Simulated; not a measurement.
Task: Neutral rutherfordium: order these configurations by energy. All-electron calculation, scalar-relativistic Kohn-Sham, BLYP, spin-polarised, spherical densities, finite nucleus; Fermi nuclear charge, rms radius of each element as measured or else 0.836 A^(1/3) + 0.57 fm. Program: a radial shooting solver on a logarithmic mesh with Libxc functionals. Open shells are filled with parallel spins first. [Rn] 5f14 6d1 7s2 7p1; [Rn] 5f14 6d2 7s1 7p1; [Rn] 5f14 6d2 7s2; [Rn] 5f14 6d3 7s1.

Result: From the lowest, in eV above it: [Rn] 5f14 6d2 7s2 0.000; [Rn] 5f14 6d1 7s2 7p1 1.590; [Rn] 5f14 6d3 7s1 2.701; [Rn] 5f14 6d2 7s1 7p1 4.000.

Timing: 4 timed runs behind this needed 0.5 to 5.6 s of wall time each, on one thread (processor not recorded).
